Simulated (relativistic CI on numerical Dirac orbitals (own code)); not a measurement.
## Line list: Electric-dipole lines, Db⁹¹⁺

Method of calculation: Dirac-Coulomb-Breit CI, separate exchange-only KLI orbitals for each configuration, QED by a radiative potential, unscaled Slater integrals (own radial code, finite nucleus).

Configurations in the expansion (outside the closed core [Ne]): 3s2.3p2, 3s2.3p.3d, 3s.3p3, 3s2.3d2, 3p4, 3s.3p2.3d, 3p2.3d2, 3s.3p.3d2, 3p3.3d, 3s2.3d.4s, 3s2.3d.4p, 3s2.3p.4s, 3s2.3p.4p, 3s.3p.3d.4s, 3p3.4s, 3s2.3p.4d. Levels of other configurations are missing.

```tsv
λ vac (nm)	Lower	Upper	A (s⁻¹)	gf	Branching (%)
0.23218	3s2.3p2 1D_2 [3]	3s2.3p.4s 3P°_1 [167]	2.80e+14	6.80e-01	70.4
0.48728	3s2.3p.3d 3F°_2 [6]	3s2.3d2 3F_2 [44]	5.58e+13	9.94e-01	23.5
0.49258	3s.3p3 3P°_2 [4]	3s2.3d2 3F_2 [39]	4.69e+13	8.54e-01	29.8
0.49466	3s2.3p.3d 3P°_2 [10]	3s2.3d2 3P_1 [77]	1.31e+14	1.44e+00	98.2
0.49507	3s2.3p2 3P_1 [2]	3s.3p3 1D°_2 [25]	4.16e+13	7.64e-01	24.0
0.49514	3s2.3p2 3P_0 [1]	3s2.3p.3d 3D°_1 [7]	1.56e+14	1.72e+00	100.0
0.49516	3s.3p2.3d 3D_1 [8]	3s.3p.3d2 3D°_1 [60]	1.09e+14	1.20e+00	86.6
0.49553	3s.3p2.3d 3D_2 [13]	3s.3p.3d2 3D°_1 [99]	1.40e+14	1.54e+00	98.3
0.49584	3s2.3p2 3P_1 [2]	3s2.3p.3d 3P°_1 [24]	1.37e+14	1.52e+00	94.4
0.49599	3s2.3p.3d 3P°_2 [10]	3s2.3d2 3P_2 [76]	1.04e+14	1.91e+00	74.4
0.49638	3s.3p2.3d 3D_2 [9]	3s.3p.3d2 3D°_2 [62]	1.32e+14	2.44e+00	81.8
0.49663	3s2.3p.3d 3D°_1 [7]	3s.3p2.3d 3P_0 [47]	2.61e+14	9.63e-01	99.4
0.49712	3s.3p3 1P°_1 [5]	3s.3p2.3d 3D_1 [40]	1.51e+14	1.67e+00	93.1
0.49759	3s2.3p2 1D_2 [3]	3s.3p3 1D°_2 [25]	1.32e+14	2.45e+00	76.0
0.49764	3s2.3p.3d 3F°_3 [11]	3s2.3d2 1G_4 [75]	1.15e+14	3.84e+00	98.2
0.49845	3s.3p2.3d 3G_4 [30]	3s.3p.3d2 3F°_4 [147]	8.79e+13	2.95e+00	61.5
0.49850	3s.3p2.3d 3D_3 [12]	3s.3p.3d2 3F°_4 [96]	1.18e+14	3.96e+00	98.2
0.49867	3s.3p3 3P°_2 [4]	3s.3p2.3d 3D_2 [38]	8.13e+13	1.51e+00	68.8
0.49870	3s2.3p.3d 3P°_2 [10]	3s2.3d2 3F_3 [74]	4.31e+13	1.13e+00	31.4
0.49891	3s.3p3 1P°_1 [5]	3s2.3d2 3F_2 [39]	3.73e+13	6.96e-01	23.7
0.49944	3s.3p2.3d 3D_2 [13]	3s.3p.3d2 3G°_3 [98]	8.98e+13	2.35e+00	78.0
0.49947	3s2.3p.3d 3F°_2 [6]	3s2.3d2 3F_2 [39]	4.75e+13	8.87e-01	30.2
0.49959	3s2.3p.3d 3F°_3 [11]	3s2.3d2 3F_3 [74]	9.16e+13	2.40e+00	66.8
0.49977	3s.3p2.3d 3D_2 [13]	3s.3p.3d2 3D°_2 [97]	9.78e+13	1.83e+00	77.0
0.50067	3s.3p2.3d 3D_3 [12]	3s.3p.3d2 3F°_3 [95]	8.33e+13	2.19e+00	95.5
0.50087	3s.3p2.3d 3D_3 [12]	3s.3p.3d2 3P°_2 [94]	5.84e+13	1.10e+00	77.8
0.50151	3s.3p3 3P°_2 [4]	3s.3p2.3d 3P_1 [35]	5.23e+13	5.92e-01	64.4
0.50278	3s2.3p2 1D_2 [3]	3s2.3p.3d 3F°_3 [22]	6.62e+13	1.76e+00	99.9
0.50325	3s2.3p2 3P_2 [14]	3s.3p3 1P°_1 [121]	1.15e+14	1.31e+00	71.3
0.50331	3s.3p3 3P°_2 [4]	3s.3p2.3d 3D_3 [34]	5.16e+13	1.37e+00	68.2
0.50475	3s2.3p.3d 3D°_1 [7]	3s2.3d2 3F_2 [44]	1.79e+14	3.42e+00	75.5
0.50593	3s2.3p.3d 3F°_4 [42]	3s.3p2.3d 3F_4 [160]	9.39e+13	3.24e+00	70.3
0.50656	3s2.3p.3d 3F°_3 [11]	3s.3p2.3d 3D_2 [73]	6.48e+13	1.25e+00	75.4
0.50760	3s2.3p.3d 3F°_2 [6]	3s.3p2.3d 3D_1 [37]	6.69e+13	7.75e-01	79.9
0.50775	3s2.3p2 1D_2 [3]	3s.3p3 3P°_1 [21]	8.07e+13	9.36e-01	81.4
0.50800	3s2.3p.3d 3F°_2 [6]	3s.3p2.3d 3G_3 [36]	6.25e+13	1.69e+00	78.4
0.50806	3s.3p3 1D°_2 [25]	3s.3p2.3d 3F_2 [133]	1.46e+14	2.82e+00	54.8
0.50831	3s.3p2.3d 3D_2 [9]	3p3.3d 3F°_3 [54]	8.08e+13	2.19e+00	99.4
0.50893	3s2.3p.3d 3F°_3 [22]	3s.3p2.3d 3F_3 [129]	1.04e+14	2.83e+00	56.1
0.50962	3s2.3p.3d 3P°_2 [10]	3s.3p2.3d 3F_3 [70]	3.60e+13	9.80e-01	61.0
0.51436	3s.3p3 1D°_2 [25]	3s.3p2.3d 3F_3 [129]	7.04e+13	1.96e+00	38.0
0.51519	3s2.3p2 3P_2 [14]	3s.3p3 3P°_2 [120]	6.72e+13	1.34e+00	99.5
0.51558	3s2.3d2 3F_2 [44]	3s.3p.3d2 3G°_3 [159]	1.83e+14	5.10e+00	70.3
0.51580	3s2.3p.3d 3P°_2 [10]	3s.3p2.3d 3D_3 [66]	3.24e+13	9.04e-01	86.3
0.51811	3s.3p2.3d 3D_3 [34]	3p3.3d 3G°_4 [138]	5.92e+13	2.15e+00	64.8
```

Terms are leading LS components. Brackets give the number of a level in order of energy, since labels repeat. The list gives strong lines, with weight on those to low levels, without lines whose two gauges differ by over a factor of 2.5, among the lowest 200 of 434 levels, so that lines to higher ones, which can be the strongest, are missing. Levels whose partners in the same complex of configurations lie outside the list can be far off, and so can their lines. Rates are taken at the computed energies, electric ones in the length gauge.

At this charge energies of transitions that change n are usually good to better than 1 %, and those within a shell (Δn = 0) to a few per cent.

LS names give the leading component of a level, which can be under half, so a name can repeat, a term be missing and a line seem to break the LS rules.

The run behind this took 0.48 s on one thread (processor not recorded).
